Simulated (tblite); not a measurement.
Species: C₄H₃N₂Si (doublet state).
InChI=1S/C4H3N2Si/c5-1-4-2-7(4)3-6/h7H,2H2/t7-/m0/s1

All values are computed: GFN2-xTB (tblite) harmonic vibrations without scaling, gas phase. This tight-binding method is rough: wavenumbers can miss measured ones by several per cent, in bad cases by 10 to 20. Modes of hydrogen on silicon can be 10 to 20 % off. Open shells enter through the occupations alone, without spin polarisation, and single modes of such species can be off by tens of per cent.

Harmonic wavenumbers (cm⁻¹): 62.6, 96.8, 138.1, 191.3, 317.2, 320.0, 363.2, 424.9, 504.9, 513.7, 602.1, 636.9, 722.6, 760.0, 884.8, 945.5, 1015.2, 1348.6, 1418.7, 2225.1, 2339.8, 2383.2, 3015.1, 3021.8.

A = 6337, B = 1109, C = 1064 MHz; mass 107.007 u (most abundant isotopes); point group C1, symmetry number 1; spin multiplicity 2.

Task: What is the zero-point energy?

Result: ½Σν̃ = 12126 cm⁻¹ = 145.06 kJ/mol.

Task: What is S at 200 K and 1 bar for an ideal gas of classical rigid rotors and harmonic oscillators?

Result: Translation 158.83, rotation 112.82, vibration 55.41, spin (R ln 2) 5.76: S = 332.8 J/(mol K).

Task: And Cp and H(200 K) − H(0)?

Result: Cp = 97.66 J/(mol K), of which vibrations give 64.40 (their classical limit is 24 R = 199.5); H(200 K) − H(0) = 12.94 kJ/mol without the zero-point energy, 6.29 from vibrations.

Task: What must be added to the electronic energy to get the Gibbs energy at 200 K and 1 bar?

Result: ZPE + [H(200 K) − H(0)] − T·S = 145.06 + 12.94 − 66.57 = 91.43 kJ/mol.

Task: Which modes carry the vibrational entropy at 200 K?

Result: 62.6 cm⁻¹: 15.02; 96.8 cm⁻¹: 11.49; 138.1 cm⁻¹: 8.70; 191.3 cm⁻¹: 6.29; 317.2 cm⁻¹: 3.05; 320.0 cm⁻¹: 3.00 J/(mol K); the other 18 give 7.86 together.

Hindered rotation and anharmonicity are outside this model. The structure is chiral; the term R ln 2 for an equal mix with its mirror image is left out.

Hardware: one thread, Arm Neoverse V1 (aarch64), no GPU, shared host with 32 logical CPUs at a one-minute load of 20. Cost: 0.26 s. This covers the Hessian and the dipole derivatives.
